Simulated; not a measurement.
Reactions of `Cc1ccc(-c2ccccc2)cc1`.

Isolated molecules relaxed with PBE0-D4/def2-TZVP; ΔE leaves out vibrations. CBS: MP2 limit from def2 TZ/QZ plus the TZ coupled-cluster correction, frozen cores. This one scheme is used for every species, atoms too. For atomizations the MP2-based limit and the directly extrapolated one differ by several kJ/mol either way, and by 10 to 25 for some Ge, Se and Sn compounds, so smaller differences from it don't rank the levels. Functionals use def2-TZVPP. Open shells (•) are unrestricted, without spin–orbit coupling. Spin–orbit coupling would lower the free atoms: a little for C. For Mg outer-core shells are correlated without core-valence functions, so the limit isn't a true one: a few kJ/mol of doubt a bond, and 10 to 20 or more in all where bonds break to atoms. Each species was taken in one conformer, which may not be the lowest.

```tsv
reaction	ωB97M-V (kJ/mol)	CCSD(T)/CBS(def2) (kJ/mol)
`Cc1ccc(-c2ccccc2)cc1` → `[CH2]` (triplet) + `c1ccc(-c2ccccc2)cc1`	447	445
`Cc1ccc(-c2ccccc2)cc1` + H₂ → `c1ccc(-c2ccccc2)cc1` + CH₄	-60	-59
`Cc1ccc(-c2ccccc2)cc1` → 13 C• + 12 H•	12233	12161
`Cc1ccc(-c2ccccc2)cc1` + H₂ → `Cc1ccccc1` + `c1ccccc1`	-37	-32
`Cc1ccc(-c2ccccc2)cc1` + `[CH3][MgH]` → `[CH3][Mg][CH3]` + `c1ccc(-c2ccccc2)cc1`	-18	-26
`Cc1ccc(-c2ccccc2)cc1` + `O[SiH2]N[SiH](F)F` → `CN([SiH2]O)[SiH](F)F` + `c1ccc(-c2ccccc2)cc1`	50	51
`Cc1ccc(-c2ccccc2)cc1` + H₂O → `Cc1ccc(O)cc1` + `c1ccccc1`	41	55
`Cc1ccc(-c2ccccc2)cc1` + `BN[SiH2]Cl` → `BN([SiH2]Cl)c1ccccc1` + `Cc1ccccc1`	38	42
```

Largest T1 diagnostic: 0.012, for `CN([SiH2]O)[SiH](F)F`.

Wall-clock times of runs on species here (2 to 25 atoms): PBE0-D4/def2-TZVPP single point (15 runs), 0.05 to 7.5 s each on 2 to 4 threads, plus one NVIDIA H100 GPU for 6 of the runs; PBE0-D4/def2-TZVP vibrational analysis (10 runs), 0.15 s to 3.9 min each on 2 to 4 threads, plus one NVIDIA H100 GPU for 2 of the runs. They ran on various AMD EPYC, Arm Neoverse and Intel Xeon processors (where recorded). Some hosts and some GPUs were shared with other jobs. The program was a development build.
